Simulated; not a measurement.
Values are calculated unless marked as measured or tabulated.
All-electron atom: Ds in [Rn] 5f14 6d8.75 7s1.25 (fractional occupations, a model configuration).

Code: a radial shooting solver on a logarithmic mesh with Libxc functionals. Model: scalar-relativistic Kohn-Sham, MS2 meta-GGA, spin-polarised, spherical densities, finite nucleus; open shells are filled with parallel spins first (spin-orbit coupling, left out, can overturn this in heavy ions); meta-GGA in the generalised Kohn-Sham scheme; Fermi nuclear charge, rms radius 6.05 fm (estimated from 0.836 A^(1/3) + 0.57 fm).

Energy parts (eV):
part                       energy
total                 -1215640.78
kinetic                1584052.81
electron-nucleus      -3217805.19
Hartree                 435968.63
exchange-correlation    -17857.03

Orbitals (lengths in bohr, moments of r in powers of bohr; r(90%) holds 90 % of the orbital's charge):
orbital  occ.  eigenvalue (eV)  r(90%)
1s up       1        -183011.9  0.0193
1s down     1        -183011.9  0.0193
2s up       1        -36934.86  0.0674
2s down     1        -36934.83  0.0674
2p up       3        -28103.40  0.0700
2p down     3        -28103.37  0.0700
3s up       1        -9847.334   0.164
3s down     1        -9847.325   0.164
3p up       3        -7482.781   0.180
3p down     3        -7482.768   0.180
3d up       5        -5989.368   0.171
3d down     5        -5989.338   0.171
4s up       1        -2780.917   0.339
4s down     1        -2780.881   0.339
4p up       3        -2014.951   0.381
4p down     3        -2014.923   0.381
4d up       5        -1445.077   0.402
4d down     5        -1445.038   0.402
4f up       7        -908.8112   0.396
4f down     7        -908.7687   0.396
5s up       1        -701.2727   0.661
5s down     1        -701.1828   0.661
5p up       3        -449.2870   0.766
5p down     3        -449.2135   0.766
5d up       5        -244.0550   0.884
5d down     5        -243.9753   0.884
5f up       7         -56.1191    1.14
5f down     7         -55.9599    1.14
6s up       1        -118.1405    1.38
6s down     1        -117.8077    1.37
6p up       3         -53.2469    1.76
6p down     3         -52.6493    1.76
6d up       5          -6.3539    2.99
6d down  3.75          -5.4345    3.01
7s up       1          -8.4807    3.86
7s down  0.25          -7.5510    3.94

The highest occupied level is 6d down at -5.435 eV. Spin moment in Bohr magnetons: 2. Summed over all electrons, <r^2> = 79.61 bohr^2, which gives a Langevin (diamagnetic) susceptibility term of -63.1 x 10^-6 cm^3/mol.

Timing: the calculation behind this took 0.36 s on one thread (processor not recorded).
